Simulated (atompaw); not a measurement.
LDA (PW92) PAW (atompaw) dataset for holmium (Ho), scalar-relativistic all-electron reference.

```json
{
  "Element": "holmium",
  "Generator": "atompaw 4.2.0.5",
  "Type": "PAW",
  "Functional": "LDA (PW92)",
  "Relativity": "scalar-relativistic",
  "Frozen core": "[Xe]",
  "Valence charge": "13",
  "Reference configuration": "4f11 5d0 6s1.75 6p0 (charge +0.25)",
  "Partial waves": "6s (bound): rc 3.00 bohr; 6s channel at -0.05 Ry: rc 3.00 bohr; 6p (bound, empty): rc 3.00 bohr; 6p channel at 0.85 Ry: rc 3.00 bohr; 5d (bound, empty): rc 3.00 bohr; 5d channel at 0.55 Ry: rc 2.85 bohr; 4f (bound): rc 0.80 bohr; 4f channel at -0.05 Ry: rc 0.80 bohr",
  "Local potential": "bessel scheme, radius 2.00 bohr",
  "Core correction": "smooth core density matched at 2.15 bohr",
  "Augmentation charge": "besselshape compensation charge, radius 2.65 bohr; PAW radius 3.00 bohr; waves and projectors: modrrkj vanderbiltortho"
}
```

All-electron outer shells of the reference configuration (LDA (PW92), scalar-relativistic, ld1.x):

```json
{"shell": "5s", "level (eV)": "-52.08", "outermost node (bohr)": "0.62", "outermost maximum (bohr)": "1.13"}
{"shell": "5p", "level (eV)": "-27.54", "outermost node (bohr)": "0.66", "outermost maximum (bohr)": "1.29"}
{"shell": "6s", "level (eV)": "-5.19", "outermost node (bohr)": "1.54", "outermost maximum (bohr)": "3.30"}
{"shell": "4f", "level (eV)": "-4.89", "outermost node (bohr)": "–", "outermost maximum (bohr)": "0.52"}
{"shell": "5d", "level (eV)": "-2.55", "outermost node (bohr)": "0.75", "outermost maximum (bohr)": "2.08"}
{"shell": "6p", "level (eV)": "-2.22", "outermost node (bohr)": "1.89", "outermost maximum (bohr)": "4.52"}
```

Question: Does this generation succeed?

Answer: No. atompaw 4.2.0.5 stopped with "atompaw: The overlap operator has at least one negative eigenvalue!": the overlap operator built from these waves and projectors is not positive definite.

Timing: the atompaw run behind this lasted 26 s of wall time on one thread (processor not recorded).
